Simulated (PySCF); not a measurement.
Vertical ionisation of several complexes

Computed with PySCF 2.14.0, PBE0, def2-SVP on the ligands and scalar-relativistic core potentials on the metal (def2; Stuttgart 1997 for actinides; CRENBL for Ra), no spin-orbit coupling, vacuum. One electron is taken off at the relaxed geometry; the lower of the one or two spin states computed is given. Charges are Mulliken's.

```json
{"compound": "[RaCl3(NH3)]−", "state": "singlet", "point group": "C3v", "M–first ligand (Å)": "2.955", "ionisation energy (eV)": "4.96", "−ε(HOMO) (eV)": "3.24", "state after": "doublet", "change of charge on M (e)": "0.28", "spin on M after (e)": "-0.07"}
{"compound": "[TlH4]−", "state": "singlet", "point group": "Td", "M–first ligand (Å)": "1.803", "ionisation energy (eV)": "4.05", "−ε(HOMO) (eV)": "1.98", "state after": "doublet", "change of charge on M (e)": "0.33", "spin on M after (e)": "0.13"}
{"compound": "[Tl(NH2)4]−", "state": "singlet", "point group": "D2d", "M–first ligand (Å)": "2.233", "ionisation energy (eV)": "3.01", "−ε(HOMO) (eV)": "1.25", "state after": "doublet", "change of charge on M (e)": "0.11", "spin on M after (e)": "-0.13"}
{"compound": "[Ra(OH)3(NH3)]−", "state": "singlet", "point group": "C1", "M–first ligand (Å)": "2.499", "ionisation energy (eV)": "2.89", "−ε(HOMO) (eV)": "1.26", "state after": "doublet", "change of charge on M (e)": "0.36", "spin on M after (e)": "-0.12"}
```

**Question.** What follows for compound [NoOF]−, state singlet, point group Cs, M–first ligand (Å) 1.960?

**Answer.** ionisation energy (eV): 1.05, −ε(HOMO) (eV): -0.20, state after: doublet, change of charge on M (e): 0.72, spin on M after (e): 0.12.

One start shape was tried for each compound. Distances are means of the shortest metal–ligand contacts. Small gap, closed shell not tested for a spin-broken solution: [NoOF]−. Open shells may have lower solutions than those found. Not shown here to be minima: [Tl(NH2)4]−, [Ra(OH)3(NH3)]−.

Time and hardware: 15 timed runs behind this (inputs of 3 to 13 atoms) took 0.8 s to 6.2 min of wall time each (median 20 s), on 2 threads of various Arm Neoverse and Intel Xeon processors. The hosts were shared with other jobs.
